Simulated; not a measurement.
PBE against PBE0 for OSe. Each level is taken at its own relaxed geometries (where no basis is named, def2-TZVP; DFT functionals carry a dispersion term only where D3 is named; B3LYP without a tag has the VWN-RPA local term).

The structure compared is the lowest at PBE0 among those that both levels reach and that pass the checks made (modes over 15 cm⁻¹, clear bonding, no singlet with degenerate open orbitals and, where defined, T1 under 0.022 for singlets or 0.03 for open shells and <S²> within 0.1 of the pure value). Its geometry at PBE0:

```xyz
2

Se     0.8162    -0.0039    -0.0196
O     -0.8162     0.0039     0.0196
```
Charge 0, spin multiplicity 3.

```
quantity                            B3LYP/6-31G*  PBE  r2SCAN  B3LYP (VWN5)   PBE0
----------------------------------  ------------  ---  ------  ------------  -----
mean O–Se bond of the triplet (Å)          1.666  ___   1.645         1.648  1.633
highest mode of the triplet (cm⁻¹)           901  ___     939           933    974
```

### Question
Estimate the withheld PBE values from the levels shown.

### Answer

- mean O–Se bond of the triplet (Å), PBE: 1.663
- highest mode of the triplet (cm⁻¹), PBE: 896

PBE − PBE0: mean O–Se bond of the triplet (Å) +0.030; highest mode of the triplet (cm⁻¹) -78.

Open shells are unrestricted. Multiplicity 1 is left out (<S²> = 1.009 at PBE0). Multiplicity 5 is left out (borderline bonding at PBE0). The multiplicity alone is fixed; the levels may sit in different spatial states. CCSD(T) was run as well and its T1 diagnostic is 0.038 or more at all its ends: a warning sign that the checks above can't see in DFT.

PBE0 is itself an approximate functional, so these are differences between two approximations. Differences are taken before rounding.
Like structures have the same bonds, angles within 12° and torsions within 30°; open shells and d-metal species must also agree within 0.045 Å and 12 % in the top mode, and such a diatomic may not be both longer by over 0.015 Å and stiffer by over 3 % at one level, to screen out the grossest mismatches of electronic state.
Bonds are judged by distance (1.2 times the sum of covalent radii, 1.32 for bridging hydrogen, 1.5 where pieces are held stiffly; atoms across a flat four-ring of two O, N, S or halogen bridges, and doubly bridged s-block atoms, are not joined).
